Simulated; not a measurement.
Isolated molecules relaxed with PBE0-D4/def2-TZVP; ΔE leaves out vibrations. CCSD(T)/CBS is the MP2 limit (def2-TZVPP, def2-QZVPP) plus CCSD(T) − MP2 in def2-TZVPP, frozen cores. DFT in def2-TZVPP. B3LYP here is the variant with VWN-RPA as its local correlation; programs differ in this. For Ge outer-core shells are correlated without core-valence functions, which leaves a few kJ/mol of doubt a bond. Scalar relativity is left out up to krypton. One conformer a species, not always the lowest.

Consider the redistribution: `CCBC[SiH3]` + `[SiH3]N[CH2][GeH3]` → `CCBN[SiH3]` + `[SiH3]C[CH2][GeH3]`.

`CCBC[SiH3]`:

Z-matrix (Å, degrees):
```
C
C 1 1.525
H 1 1.093 2 111.1
H 1 1.093 2 112.1 3 120.1
H 1 1.093 2 111.0 3 -119.1
B 2 1.561 1 116.8 3 66.3
H 2 1.097 1 111.2 3 -63.6
H 2 1.106 1 109.1 3 -177.9
C 6 1.544 2 122.5 1 -151.0
H 6 1.205 2 118.8 1 28.3
Si 9 1.888 6 107.4 2 94.4
H 9 1.094 6 114.2 2 -149.8
H 9 1.095 6 114.2 2 -22.0
H 11 1.487 9 111.0 6 61.3
H 11 1.488 9 110.6 6 -59.0
H 11 1.487 9 109.8 6 -178.6
```

`[SiH3]N[CH2][GeH3]`:

```xyz
13

Si    0.747   -0.939   -1.885
N     0.548   -0.481   -0.241
C    -0.720   -0.031    0.298
Ge   -0.453    1.224    1.794
H     2.189   -1.232   -2.092
H    -0.044   -2.136   -2.302
H     0.306    0.190   -2.747
H     1.166   -0.887    0.444
H    -1.268    0.510   -0.480
H    -1.373   -0.851    0.625
H     0.195    2.521    1.285
H     0.495    0.563    2.814
H    -1.788    1.549    2.489
```

`CCBN[SiH3]`:

```xyz
15

C     0.225    2.501   -0.194
C    -0.174    1.203   -0.897
B    -0.364   -0.008    0.084
N     0.193   -1.276   -0.158
Si    0.035   -2.697    0.835
H     0.285    3.340   -0.891
H    -0.498    2.764    0.582
H     1.200    2.407    0.291
H     0.540    0.972   -1.697
H    -1.140    1.360   -1.399
H    -1.016    0.124    1.087
H     0.743   -1.369   -1.002
H    -0.619   -3.798    0.077
H    -0.783   -2.338    2.015
H     1.373   -3.184    1.267
```

`[SiH3]C[CH2][GeH3]`:

```xyz
14

Si    1.935   -0.945    0.840
C     0.282   -0.059    0.722
C    -0.233    0.038   -0.714
Ge   -1.962    0.956   -0.846
H     2.957   -0.225    0.031
H     2.411   -1.022    2.249
H     1.809   -2.329    0.304
H     0.394    0.938    1.162
H    -0.437   -0.588    1.357
H    -0.349   -0.958   -1.154
H     0.480    0.573   -1.348
H    -1.831    2.384   -0.283
H    -3.013    0.199   -0.013
H    -2.445    1.037   -2.306
```

| level | ΔE (kcal/mol) | difference from CCSD(T)/CBS |
| --- | --- | --- |
| PBE-D4 | -33.7 | 2.1 |
| r2SCAN-D4 | -34.5 | 1.3 |
| B3LYP-D4 | -34.7 | 1.1 |
| ωB97X-V | -34.5 | 1.3 |
| ωB97M-V | -34.9 | 0.9 |
| B2PLYP | -35.8 | 0.0 |
| PBE | -34.0 | 1.8 |
| r2SCAN | -34.6 | 1.2 |
| HF/def2-TZVPP | -35.9 | -0.1 |
| CCSD/def2-TZVPP | -36.0 | -0.2 |
| CCSD(T)/def2-TZVPP | -36.0 | -0.2 |
| MP2/def2-QZVPP | -36.3 | -0.5 |
| SCS-MP2/def2-QZVPP | -36.2 | -0.4 |
| HF/CBS(def2) | -35.7 | 0.1 |
| MP2/CBS(def2) | -36.3 | -0.5 |
| CCSD/CBS(def2) | -35.8 | 0.0 |
| CCSD(T)/CBS | -35.8 | 0 |

Largest T1 diagnostic among the species: 0.011.

CCSD(T)/CBS has its own doubt, a few kJ/mol and more with outer-core shells, so smaller differences from it don't rank the levels.

Wall times of runs on species here (13 to 16 atoms): PBE-D4/def2-TZVPP single point (4 runs), 2.6 to 3.9 s each on 2 to 4 threads, plus one NVIDIA H100 GPU for one of the runs; r2SCAN-D4/def2-TZVPP single point (4 runs), 4 to 7.5 s each on 2 to 4 threads, plus one NVIDIA H100 GPU for one of the runs; wB97X-V/def2-TZVPP single point (4 runs), 5 to 13 s each on 2 to 4 threads, plus one NVIDIA H100 GPU for one of the runs; wB97M-V/def2-TZVPP single point (4 runs), 7 to 19 s each on 2 to 4 threads, plus one NVIDIA H100 GPU for one of the runs; PBE0-D4/def2-TZVP relaxation (4 runs), 17 to 52 s each on 2 to 4 threads, plus one NVIDIA H100 GPU for one of the runs; CCSD(T)/def2-TZVPP single point (4 runs), 7 s to 23 min each on 2 to 4 threads, plus one NVIDIA H100 GPU for one of the runs. They ran on various AMD EPYC, Arm Neoverse and Intel Xeon processors. The hosts and some GPUs were shared, and the program was a development build.
